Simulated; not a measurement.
Reactions of CH5GaOSi (`O=[CH][GaH][SiH3]`).

Computed with an electronic-structure code on PBE0-D4/def2-TZVP structures; ΔE is electronic, products minus reactants. CCSD(T)/CBS is the MP2 limit (def2-TZVPP, def2-QZVPP) plus CCSD(T) − MP2 in def2-TZVPP, frozen cores. This one scheme is used for every species. For Ga, Ge outer-core shells are correlated without core-valence functions, which leaves a few kJ/mol of doubt a bond. Scalar relativity is left out up to krypton. Each species was taken in one conformer, which may not be the lowest.

```json
{"reaction": "`O=[CH][GaH][SiH3]` + `C[CH2][GeH2][CH3]` → `[CH3][GaH][CH]=O` + `C[CH2][GeH2][SiH3]`", "HF/CBS(def2) (eV)": "0.01", "CCSD(T)/CBS(def2) (eV)": "-0.03"}
{"reaction": "`O=[CH][GaH][SiH3]` + `C=CCS` → `[SiH3][GaH][SH]` + `C=CCC=O`", "HF/CBS(def2) (eV)": "-1.93", "CCSD(T)/CBS(def2) (eV)": "-1.81"}
{"reaction": "`O=[CH][GaH][SiH3]` → `[CH2]1O[SiH2][GaH]1`", "HF/CBS(def2) (eV)": "-0.66", "CCSD(T)/CBS(def2) (eV)": "-0.90"}
{"reaction": "`O=[CH][GaH][SiH3]` + H–F → `O=[CH][GaH][F]` + SiH₄", "HF/CBS(def2) (eV)": "-1.15", "CCSD(T)/CBS(def2) (eV)": "-0.76"}
{"reaction": "`O=[CH][GaH][SiH3]` + CH₄ → `[CH3][GaH][CH]=O` + SiH₄", "HF/CBS(def2) (eV)": "0.26", "CCSD(T)/CBS(def2) (eV)": "0.32"}
{"reaction": "`O=[CH][GaH][SiH3]` + H₂ → `O=[CH][GaH2]` + SiH₄", "HF/CBS(def2) (eV)": "-0.32", "CCSD(T)/CBS(def2) (eV)": "0.03"}
{"reaction": "`O=[CH][GaH][SiH3]` + `C#C[SiH2]CN` → `[NH2][GaH][CH]=O` + `C#C[SiH2]C[SiH3]`", "HF/CBS(def2) (eV)": "-1.39", "CCSD(T)/CBS(def2) (eV)": "-1.42"}
{"reaction": "`O=[CH][GaH][SiH3]` + NH₃ → `[NH2][GaH][CH]=O` + SiH₄", "HF/CBS(def2) (eV)": "-0.49", "CCSD(T)/CBS(def2) (eV)": "-0.40"}
{"reaction": "`O=[CH][GaH][SiH3]` + `CC=C=N` → `N=C=[CH][GaH][SiH3]` + `CC=O`", "HF/CBS(def2) (eV)": "-1.05", "CCSD(T)/CBS(def2) (eV)": "-1.04"}
{"reaction": "`O=[CH][GaH][SiH3]` + NH₃ → `[NH2][GaH][SiH3]` + `C=O`", "HF/CBS(def2) (eV)": "-0.87", "CCSD(T)/CBS(def2) (eV)": "-0.82"}
```

Largest T1 diagnostic: 0.017, for `O=[CH][GaH][SiH3]`.

Wall times of runs on species here (2 to 14 atoms): PBE0-D4/def2-TZVPP single point (23 runs), 0.05 to 5.5 s each on 2 to 4 threads, plus one NVIDIA H100 GPU for one of the runs; PBE0-D4/def2-TZVP vibrational analysis (20 runs), 0.15 s to 3.1 min each on 2 to 4 threads. They ran on various AMD EPYC, Arm Neoverse and Intel Xeon processors (where recorded). Some hosts and some GPUs were shared, and the program was a development build.
